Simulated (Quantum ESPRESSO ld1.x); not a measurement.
Values are calculated unless marked as measured or tabulated.
Am XVII, configuration [Xe] 4f14 5d10 6s1. Code: ld1.x of Quantum ESPRESSO 7.5. Model: Dirac Kohn-Sham, LDA (Slater exchange, Perdew-Zunger correlation), spin-unpolarised, spherical densities, point nucleus.

Radial electron density D(r) = 4 pi r^2 rho(r):

```
   r/bohr * D(r) (the largest magnitude, 183, reaches the edge; | marks zero)
 0.002302 |                     *
 0.003095 |                           *
 0.004162 |                                   *
 0.005595 |                                         *
 0.007522 |                                            *
  0.01011 |                                           *
   0.0136 |                                        *
  0.01828 |                                      *
  0.02458 |                                           *
  0.03278 |                                                    *
  0.04407 |                                                      *
  0.05926 |                                               *
  0.07967 |                                             *
   0.1071 |                                                     *
    0.144 |                                             *
   0.1936 |                                 *
   0.2603 |                                      *
     0.35 |                               *
   0.4668 |               *
   0.6276 |           *
   0.8438 |       *
    1.134 | *
    1.525 *
    2.051 *
    2.757 *
```

D(r) has 4 maxima, at r = 0.00828, 0.0404, 0.112, 0.278 bohr, and minima at 0.0173, 0.0707, 0.198 bohr, inside which lie 2.09, 10.85, 30.13 electrons.

Cost: the run behind this needed 0.78 s on one thread (processor not recorded).
